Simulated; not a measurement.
Reaction (substitution at a C–Si bond): `C[SiH2][Al]([CH3])[OH]` + `CS[SiH](O)F` → `CO[SiH](F)SC` + `[CH3][Al]([OH])[SiH3]`

Isolated molecules relaxed with PBE0-D4/def2-TZVP; ΔE leaves out vibrations. CCSD(T)/CBS adds triple-zeta CCSD(T) − MP2 to the extrapolated MP2 energy (def2 sets, frozen cores). Functionals use def2-TZVPP. Each species was taken in one conformer, which may not be the lowest.

`C[SiH2][Al]([CH3])[OH]`:

Cartesian coordinates in Å:
```
C -0.475 1.193 1.966
Si -0.479 -0.584 1.335
Al 0.277 -0.815 -0.998
C 0.619 0.674 -2.204
O 0.521 -2.376 -1.637
H 0.532 1.615 1.933
H -1.122 1.824 1.352
H -0.830 1.243 2.997
H -1.862 -1.139 1.472
H 0.371 -1.421 2.238
H -0.274 1.295 -2.328
H 0.934 0.332 -3.193
H 1.400 1.331 -1.807
H 0.387 -3.173 -1.127
```

`CS[SiH](O)F`:

Z-matrix (Å, degrees):
```
C
S 1 1.820
H 1 1.088 2 110.8
H 1 1.089 2 106.4 3 -118.8
H 1 1.090 2 111.1 3 122.9
Si 2 2.111 1 99.7 3 -59.5
F 6 1.598 2 107.9 1 45.4
O 6 1.625 2 109.0 1 167.0
H 6 1.473 2 115.0 1 -72.7
H 8 0.959 6 118.4 2 -46.2
```

`CO[SiH](F)SC`:

Cartesian coordinates in Å:
```
C 2.299 -0.840 -0.711
O 1.556 0.324 -1.012
Si 0.206 0.842 -0.288
F 0.470 1.231 1.241
S -1.245 -0.694 -0.324
C -2.456 0.028 0.826
H 2.935 -1.065 -1.567
H 2.931 -0.674 0.166
H 1.646 -1.697 -0.519
H -0.207 2.085 -0.964
H -3.280 -0.681 0.892
H -2.018 0.165 1.813
H -2.839 0.976 0.449
```

`[CH3][Al]([OH])[SiH3]`:

```xyz
11

C     1.933   -0.553    0.273
Al    0.295    0.183   -0.471
O     0.410    0.951   -1.986
Si   -1.901    0.071    0.634
H     2.783   -0.399   -0.396
H     1.835   -1.627    0.458
H     2.170   -0.091    1.237
H    -0.342    1.341   -2.428
H    -2.305   -1.339    0.914
H    -1.890    0.778    1.948
H    -2.989    0.684   -0.183
```

```tsv
level	ΔE (kJ/mol)
PBE0-D4	88.1
ωB97M-V	87.3
```

Q: What does CCSD(T)/CBS give? (Best estimate.)

A: Computed: +89.3 kJ/mol. The listed levels differ from it by -1.2, -2.0 kJ/mol.

Largest T1 diagnostic among the species: 0.013.

In def2-TZVPP, CCSD(T) changes the Hartree–Fock value by +12.2 kJ/mol (the triples alone add +1.0 kJ/mol) and MP2 changes it by +19.7 kJ/mol.

CCSD(T)/CBS has its own doubt, a few kJ/mol and more with outer-core shells, so smaller differences from it don't rank the levels.

Wall-clock times of runs on species here (10 to 14 atoms): PBE0-D4/def2-TZVPP single point (4 runs), 2.9 to 4.5 s each on 2 to 4 threads, plus one NVIDIA H100 GPU for one of the runs; wB97M-V/def2-TZVPP single point (4 runs), 5.5 to 19 s each on 2 to 4 threads, plus one NVIDIA H100 GPU for one of the runs; PBE0-D4/def2-TZVP relaxation (4 runs), 32 to 90 s each on 2 to 4 threads, plus one NVIDIA H100 GPU for one of the runs; PBE0-D4/def2-TZVP vibrational analysis (2 runs), 2.7 to 4.7 min each on 2 to 4 threads. They ran on various AMD EPYC, Arm Neoverse and Intel Xeon processors. The hosts and some GPUs were shared, so the times are rough. The program was a development build.
